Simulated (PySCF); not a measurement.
**Computed properties of B(H)2(F)(NH3) (BFH5N), SMILES BF.N (of its parts, which are bonded in the computed structure), neutral, multiplicity 1**

B(H)2(F)(NH3) (BFH5N), SMILES BF.N (of its parts, which are bonded in the computed structure), neutral, multiplicity 1. Geometry optimised at B3LYP-D3(BJ)/def2-TZVP. Other conformers were not sampled. All values are computed for the isolated molecule unless a solvent is named; none is compared with measurement here.

**Structure.** The optimised structure has Cs symmetry. All 18 harmonic modes at B3LYP-D3(BJ)/def2-TZVP (PySCF) are real, so it is a minimum.

**Vibrations.** The strongest infrared lines (harmonic, unscaled, degenerate partners summed) lie at 2473 cm⁻¹ (310 km/mol, H 89 %, B 11 %), 1196 cm⁻¹ (180 km/mol, H 84 %, B 14 %), 2439 cm⁻¹ (164 km/mol, H 96 %). The softest mode is at 185 cm⁻¹ and the zero-point energy is 40.2 kcal/mol.

**Electronic structure.** r2SCAN/def2-TZVPD (PySCF) places the frontier levels at -6.35 and -0.44 eV, a gap of 5.91 eV, and gives a dipole moment of 5.55 D and a mean polarisability of 31.2 bohr³.

**Excitations.** TDDFT-ωB97X/def2-SVPD (PySCF) has S1 at 7.21 eV (172 nm, f = 0.016, weak); the most intense of the 10 singlets computed lies at 10.20 eV (f = 0.17). T1 (TDA) is at 7.19 eV. No vertical singlet excitation falls in the visible range (under 3.1 eV).

**NMR.** GIAO shifts at HF/pcSseg-2 (PySCF) (non-relativistic, atoms alike by connectivity averaged): ¹H from 2.9 to 3.1 ppm against TMS; ¹⁹F at -182.5 ppm against CFCl3; ¹¹B at -9.5 ppm against BF3.
